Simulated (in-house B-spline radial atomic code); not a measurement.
Ra⁸⁺: [Xe] 4f14 (5d3/2)4 (5d5/2)5 6s2 6p1 (with a hole in an inner shell)

Method: Dirac-Hartree-Fock, average of the jj configuration, Fermi nucleus of rms radius 5.7211 fm. Calculated with a radial B-spline atomic code at the basis-set limit.

Effective charges: Z_r = [3n² - l(l+1)]/(2<r>) from the radius, Z_e = n√(-2ε) from the energy, and Slater's rules. Values are occupation-weighted means over j. An effective charge above Z reflects the relativistic contraction of the inner shells.

```json
{"shell": "1s", "electrons": "2", "ε (eV)": "-104760", "<r> (bohr)": "0.01457", "Z_r": "102.99", "Z_e": "87.75", "Slater": "87.70"}
{"shell": "2s", "electrons": "2", "ε (eV)": "-19499", "<r> (bohr)": "0.06043", "Z_r": "99.28", "Z_e": "75.71", "Slater": "83.85"}
{"shell": "2p", "electrons": "6", "ε (eV)": "-16696", "<r> (bohr)": "0.05571", "Z_r": "89.75", "Z_e": "70.06", "Slater": "83.85"}
{"shell": "3s", "electrons": "2", "ε (eV)": "-4995.2", "<r> (bohr)": "0.157", "Z_r": "85.99", "Z_e": "57.48", "Slater": "76.75"}
{"shell": "3p", "electrons": "6", "ε (eV)": "-4183.8", "<r> (bohr)": "0.1596", "Z_r": "78.31", "Z_e": "52.61", "Slater": "76.75"}
{"shell": "3d", "electrons": "10", "ε (eV)": "-3319.5", "<r> (bohr)": "0.1464", "Z_r": "71.73", "Z_e": "46.86", "Slater": "66.85"}
{"shell": "4s", "electrons": "2", "ε (eV)": "-1347.9", "<r> (bohr)": "0.3434", "Z_r": "69.90", "Z_e": "39.81", "Slater": "60.25"}
{"shell": "4p", "electrons": "6", "ε (eV)": "-1074.4", "<r> (bohr)": "0.3656", "Z_r": "62.90", "Z_e": "35.55", "Slater": "60.25"}
{"shell": "4d", "electrons": "10", "ε (eV)": "-748.56", "<r> (bohr)": "0.3831", "Z_r": "54.82", "Z_e": "29.67", "Slater": "48.85"}
{"shell": "4f", "electrons": "14", "ε (eV)": "-408.87", "<r> (bohr)": "0.3865", "Z_r": "46.57", "Z_e": "21.93", "Slater": "37.45"}
{"shell": "5s", "electrons": "2", "ε (eV)": "-373.84", "<r> (bohr)": "0.7331", "Z_r": "51.15", "Z_e": "26.21", "Slater": "30.35"}
{"shell": "5p", "electrons": "6", "ε (eV)": "-287.08", "<r> (bohr)": "0.8173", "Z_r": "44.66", "Z_e": "22.97", "Slater": "30.35"}
{"shell": "5d", "electrons": "9", "ε (eV)": "-180.96", "<r> (bohr)": "0.9626", "Z_r": "35.84", "Z_e": "18.24", "Slater": "17.20"}
{"shell": "6s", "electrons": "2", "ε (eV)": "-128.94", "<r> (bohr)": "1.529", "Z_r": "35.33", "Z_e": "18.47", "Slater": "12.85"}
{"shell": "6p", "electrons": "1", "ε (eV)": "-106.42", "<r> (bohr)": "1.741", "Z_r": "30.45", "Z_e": "16.78", "Slater": "12.85"}
```

The least bound orbital is 6p3/2 at -103.4 eV, and it is also the most diffuse (<r> = 1.786 bohr). The part-filled 5d shell lies below the filled 6s shell in orbital energy.

For the 1s electron the small component carries 11.5 % of the norm, the zero-frequency Breit interaction raises the level by 437.5 eV, self-energy by 293 eV, and vacuum polarisation lowers it by 68.55 eV.

The run behind this took 0.99 s of wall time on one thread (processor not recorded).
